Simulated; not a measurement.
A set of 12 reactions (isomerisation), with CCSD(T)/CBS values in kJ/mol:

```csv
reaction,ΔE
`C1NCO1` → `C=C(N)O`,-118.6
`N#CCCO` → `CC(O)C#N`,0.1
`[CH3][Al]([OH])[Br]` → `[OH][AlH][CH2]Br`,228.4
`OC(O)C[SiH3]` → `C[SiH2]C(O)O`,0.5
`B[SiH2]OC` → `CB(O)[SiH3]`,-166.5
`FC1=CC(F)C1` → `F[C@@H]1C=C[C@H]1F`,7.0
`C[C@H]1C[Si@H]1Cl` → `C[Si@H]1C[C@H]1Cl`,113.8
`O[Si@@H]1C[C@@H](F)O1` → `CO[Si]1(F)CO1`,-22.8
`N[SiH2][Si](N)(O)O` → `N[Si@H](O)[Si@H](N)O`,13.5
`C=CC` → `C1CC1`,32.6
`C=NC(C)(O)F` → `CC(N)(F)C=O`,-18.8
`CO/C(C)=C\F` → `C=CCOCF`,-16.0
```

Computed with an electronic-structure code on PBE0-D4/def2-TZVP structures; ΔE is electronic, products minus reactants. CBS: MP2 limit from def2 TZ/QZ plus the TZ coupled-cluster correction, frozen cores. DFT in def2-TZVPP. B3LYP here is the variant with VWN-RPA as its local correlation; programs differ in this. For Br outer-core shells are correlated without core-valence functions, which leaves a few kJ/mol of doubt a bond. Scalar relativity is left out up to krypton. One conformer a species, not always the lowest. Close contacts that the SMILES don't draw, and that count in the energies: Br···Al 2.72 Å in `[OH][AlH][CH2]Br`.

Q: Give the mean, mean absolute and largest difference (level minus CCSD(T)/CBS, kJ/mol) for: PBE-D4, r2SCAN-D4, ωB97M-V, PBE0, B3LYP, HF/def2-TZVPP, MP2/def2-TZVPP, SCS-MP2/def2-TZVPP, CCSD/def2-TZVPP, CCSD(T)/def2-TZVPP, HF/def2-QZVPP, SCS-MP2/def2-QZVPP, HF/CBS(def2), CCSD/CBS(def2). (Estimate.)

A: The calculation gave: 
```json
{"level": "PBE-D4", "mean": "-2.3", "mean absolute": "7.8", "largest": "-16.2"}
{"level": "r2SCAN-D4", "mean": "-1.2", "mean absolute": "4.9", "largest": "-11.7"}
{"level": "ωB97M-V", "mean": "-0.2", "mean absolute": "3.0", "largest": "8.2"}
{"level": "PBE0", "mean": "-0.4", "mean absolute": "6.0", "largest": "-17.0"}
{"level": "B3LYP", "mean": "-1.3", "mean absolute": "4.2", "largest": "-10.0"}
{"level": "HF/def2-TZVPP", "mean": "4.3", "mean absolute": "7.4", "largest": "30.6"}
{"level": "MP2/def2-TZVPP", "mean": "-0.5", "mean absolute": "3.0", "largest": "-12.5"}
{"level": "SCS-MP2/def2-TZVPP", "mean": "0.5", "mean absolute": "3.0", "largest": "8.4"}
{"level": "CCSD/def2-TZVPP", "mean": "1.2", "mean absolute": "2.2", "largest": "7.9"}
{"level": "CCSD(T)/def2-TZVPP", "mean": "0.6", "mean absolute": "1.6", "largest": "5.9"}
{"level": "HF/def2-QZVPP", "mean": "4.2", "mean absolute": "7.7", "largest": "32.2"}
{"level": "SCS-MP2/def2-QZVPP", "mean": "0.1", "mean absolute": "2.7", "largest": "7.7"}
{"level": "HF/CBS(def2)", "mean": "4.1", "mean absolute": "7.8", "largest": "32.4"}
{"level": "CCSD/CBS(def2)", "mean": "0.6", "mean absolute": "1.6", "largest": "4.8"}
```

The largest T1 diagnostic in the set is 0.013, for `CB(O)[SiH3]` (customary mark 0.02).

CCSD(T)/CBS is a level of theory with its own doubt, and the functionals carry their triple-zeta basis error, so these figures describe this set and don't rank the functionals.

Wall-clock times of runs on species here (8 to 14 atoms): PBE-D4/def2-TZVPP single point (24 runs), 1.1 to 4 s each on 2 to 4 threads, plus one NVIDIA H100 GPU for 2 of the runs; r2SCAN-D4/def2-TZVPP single point (24 runs), 1.8 to 7.5 s each on 2 to 4 threads, plus one NVIDIA H100 GPU for 2 of the runs; B97M-V/def2-TZVPP single point (13 runs), 3.1 to 16 s each on 2 to 4 threads; MP2/def2-QZVPP single point (24 runs), 4.4 to 49 s each on 2 to 4 threads, plus one NVIDIA H100 GPU for 2 of the runs; PBE0-D4/def2-TZVP relaxation (24 runs), 9.5 s to 1.9 min each on 2 to 4 threads, plus one NVIDIA H100 GPU for 2 of the runs; CCSD(T)/def2-TZVPP single point (24 runs), 8 s to 7.5 min each on 2 to 4 threads, plus one NVIDIA H100 GPU for 2 of the runs. They ran on various AMD EPYC, Arm Neoverse and Intel Xeon processors (where recorded). Some hosts and some GPUs were shared, so the times are rough. The program was a development build.
